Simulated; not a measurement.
GeH2Me(NMe2) (C₃H₁₁GeN), relaxed as a singlet with RKS PBE0-D4/def2-SVP, starting from the GFN2-xTB geometry. Force threshold 0.02 eV/Å.

Another isomer (singlet) lies 0.60 eV lower at PBE0-D4/def2-TZVP; other spin states weren't run for this one.

Start:

Cartesian coordinates in Å:
```
C -1.976 -1.187 -0.302
C 1.485 0.384 -1.021
C 1.233 0.189 1.353
Ge -1.172 0.613 -0.075
N 0.650 0.673 0.123
H -1.693 1.284 1.167
H -1.435 1.477 -1.278
H -3.053 -1.120 -0.414
H -1.760 -1.811 0.562
H -1.572 -1.676 -1.186
H 2.459 0.865 -0.896
H 1.012 0.784 -1.918
H 1.655 -0.692 -1.164
H 0.575 0.443 2.183
H 1.392 -0.898 1.351
H 2.202 0.671 1.515
```

| step | energy (eV) | largest force component (eV/Å) | SCF passes |
| --- | --- | --- | --- |
| 1 | -61275.3954 | 0.725 | 15 |
| 2 | -61275.4742 | 0.381 | 20 |
| 3 | -61275.4800 | 0.130 | 19 |
| 4 | -61275.4807 | 0.021 | 19 |
| 5 | -61275.4808 | 0.003 | 13 |

Force components are those of the run's own axes.

End:

```xyz
16

C    -1.947   -1.163   -0.298
C     1.474    0.375   -1.032
C     1.221    0.179    1.360
Ge   -1.182    0.625   -0.075
N     0.648    0.625    0.119
H    -1.748    1.279    1.202
H    -1.481    1.481   -1.323
H    -3.041   -1.103   -0.409
H    -1.721   -1.791    0.576
H    -1.534   -1.650   -1.194
H     2.464    0.856   -0.913
H     1.016    0.798   -1.940
H     1.664   -0.705   -1.225
H     0.577    0.459    2.209
H     1.385   -0.920    1.413
H     2.205    0.656    1.529
```

By distances, no bond broke or formed. The bond that changes most is Ge4–H7, from 1.50 to 1.54 Å (atoms count from 1).

No frequencies were taken in this run, so the end may be a saddle point.

Run time 13 s (4 threads of Arm Neoverse V1 on a shared host).
